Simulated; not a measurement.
Harmonic frequencies (cm⁻¹) at PBE0-D4/def2-TZVP from the program: 87, 157, 193, 228, 246, 260, 285, 292, 383, 456, 469, 555, 714, 747, 819, 862, 899, 948, 1580, 2712, 2722, 3596, 3690, 3896.

Each molecule was computed in one conformer, which needn't be the lowest.

**Question.** Which molecule is it?
A. `B[N]1C[NH][Zn]1`
B. `C=C(O)B(O)O`
C. `F[CH2][Ga]1[SiH2][SiH2]1`
D. `N[Si](O)(S)S`

**Answer.** D.

Wall-clock times of runs on species here: PBE0-D4/def2-TZVP vibrational analysis (4 runs), 2.1 to 3.7 min each. They ran on 4 threads of Arm Neoverse V1 or Arm Neoverse V2 (where recorded). Some shared hosts; development build.
